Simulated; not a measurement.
All-electron atom: the darmstadtium ion Ds95+ in [Ne] 3s2 3p3. Method: Dirac Kohn-Sham, LDA (Slater exchange, Perdew-Wang correlation), spin-unpolarised, spherical densities, finite nucleus; open shells are shared between the two j in proportion to 2j + 1; Fermi nuclear charge, rms radius 6.05 fm (estimated from 0.836 A^(1/3) + 0.57 fm); computed with a radial shooting solver on a logarithmic mesh with Libxc functionals.

Unscreened Slater integrals over Kohn-Sham orbitals (eV). Large and small components are both included. Empty in this configuration: 3d3/2.

integral          value
F0(3p3/2,3p3/2)  212.38
F2(3p3/2,3p3/2)  103.52
F0(3p3/2,3p1/2)  230.48
G2(3p3/2,3p1/2)  95.895
F0(3p3/2,3s1/2)  222.25
G1(3p3/2,3s1/2)  137.63
F0(3p3/2,2p3/2)  281.69
F2(3p3/2,2p3/2)  76.561
G0(3p3/2,2p3/2)  31.765
G2(3p3/2,2p3/2)  34.476
F0(3p3/2,3d3/2)  226.93
F2(3p3/2,3d3/2)  103.80
G1(3p3/2,3d3/2)  100.37
G3(3p3/2,3d3/2)  68.543
F0(3p1/2,3p1/2)  257.37
F0(3p1/2,3s1/2)  244.66
G1(3p1/2,3s1/2)  143.04
F0(3p1/2,2p3/2)  327.56
G2(3p1/2,2p3/2)  39.841
F0(3p1/2,3d3/2)  251.57
G1(3p1/2,3d3/2)  140.82
F0(3s1/2,3s1/2)  234.98
F0(3s1/2,2p3/2)  302.26
G1(3s1/2,2p3/2)  33.343
F0(3s1/2,3d3/2)  240.47
G2(3s1/2,3d3/2)  97.037
F0(2p3/2,2p3/2)  551.81
F2(2p3/2,2p3/2)  260.87
F0(2p3/2,3d3/2)  317.37
F2(2p3/2,3d3/2)  108.53
G1(2p3/2,3d3/2)  95.482
G3(2p3/2,3d3/2)  55.067
F0(3d3/2,3d3/2)  252.92
F2(3d3/2,3d3/2)  129.02

Timing: the calculation behind this needed 0.06 s (wall time) on one thread of Arm Neoverse V2. The host was shared, so the time is rough.
